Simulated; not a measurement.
Reactions of C$_{2}$H$_{5}$AlFN, SMILES `NC=[CH][AlH][F]`.

Calculated with an electronic-structure code (gas phase, PBE0-D4/def2-TZVP geometries, no zero-point term in ΔE). CCSD(T)/CBS is the MP2 limit (def2-TZVPP, def2-QZVPP) plus CCSD(T) − MP2 in def2-TZVPP, frozen cores. This one scheme is used for every species, atoms too. Double bonds are as drawn, so ΔE can hold a change between cis and trans. DFT in def2-TZVPP. Open shells (•) are unrestricted, without spin–orbit coupling. Spin–orbit coupling would lower the free atoms: a little for Al, C, F. One conformer a species, not always the lowest.

| reaction | B97M-V (kJ/mol) | MP2/CBS(def2) (kJ/mol) | CCSD(T)/CBS(def2) (kJ/mol) |
| --- | --- | --- | --- |
| `N/C=[CH]/[AlH][F]` + H–F → `N/C=C\F` + `[F][AlH2]` | 102 | 135 | 121 |
| `N/C=[CH]/[AlH][F]` + H₂ → `C=[CH][AlH][F]` + NH₃ | -33 | -36 | -44 |
| `N/C=[CH]/[AlH][F]` + `C=O` → `N/C=C/C=O` + `[F][AlH2]` | -16 | 2 | 5 |
| `N/C=[CH]/[AlH][F]` → Al• + 2 C• + F• + 5 H• + N• | 3863 | 3927 | 3842 |

Largest T1 diagnostic: 0.018, for Al•.

Wall times of runs on species here (2 to 10 atoms): PBE0-D4/def2-TZVPP single point (9 runs), 0.05 to 2.9 s each; MP2/def2-QZVPP single point (4 runs), 10 to 24 s each. They ran on 2 to 4 threads of AMD EPYC 7R13 or Arm Neoverse V2 (where recorded). Some hosts were shared, and the program was a development build.
